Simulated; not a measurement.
In(H2S)Et3 (C₆H₁₇InS) was relaxed with r2SCAN-D4 (def2-SVP) in these states: charge +1 doublet, neutral singlet. The geometries follow in no particular order.

In the def2 sets In takes a core potential; there is no spin–orbit coupling.

A:

```xyz
25

In    0.153    0.212   -0.151
S    -1.503   -2.196   -0.207
H    -0.749   -2.769   -1.172
H    -0.791   -2.789    0.779
C     1.839   -0.855    0.797
C     3.100   -0.003    0.960
H     2.062   -1.748    0.185
H     1.504   -1.229    1.782
H     3.931   -0.559    1.432
H     3.476    0.365   -0.011
H     2.918    0.886    1.588
C    -1.246    1.316    1.140
C    -1.608    0.571    2.425
H    -2.152    1.547    0.552
H    -0.785    2.292    1.381
H    -2.297    1.146    3.072
H    -2.111   -0.391    2.216
H    -0.717    0.340    3.034
C     0.094    0.453   -2.339
C    -1.318    0.590   -2.905
H     0.623   -0.402   -2.798
H     0.697    1.344   -2.594
H    -1.328    0.713   -4.004
H    -1.945   -0.293   -2.682
H    -1.847    1.460   -2.481
```

B:

Cartesian coordinates in Å:
```
In -0.728 -0.113 -0.339
S 0.901 0.846 -2.475
H 0.249 0.297 -3.527
H 0.345 2.066 -2.663
C -1.367 1.791 0.476
C -1.857 1.722 1.918
H -2.158 2.142 -0.209
H -0.507 2.473 0.361
H -2.164 2.723 2.264
H -2.732 1.063 2.032
H -1.079 1.369 2.613
C 1.383 -0.383 1.077
C 1.999 0.932 1.373
H 1.839 -1.027 0.313
H 0.856 -0.916 1.881
H 2.926 0.764 1.963
H 2.315 1.474 0.467
H 1.359 1.579 1.991
C -0.938 -2.132 -1.091
C 0.362 -2.837 -1.457
H -1.607 -2.023 -1.963
H -1.505 -2.689 -0.326
H 0.148 -3.815 -1.918
H 0.969 -2.271 -2.184
H 0.992 -3.036 -0.576
```

Task: Judge from the bond lengths which geometry belongs to which state (an estimate).

Result: A is the neutral singlet (In1–C12 2.201 Å, In1–S2 2.923 Å, C12–C13 1.529 Å); B is the charge +1 doublet (In1–C12 2.556 Å, In1–S2 2.853 Å, C12–C13 1.482 Å).

Run times: of two timed runs behind this (r2SCAN-D4/def2-SVP relaxation; inputs of 25 atoms), the shorter took 84 s of wall time and the longer 3.6 min, on 4 threads of Arm Neoverse V2. Launch command: `dft run in.yaml --threads 4 --pin off --events-out ev --progress --plain --max-ram 6963MiB`. The hosts were shared with other jobs. The program was a development build.
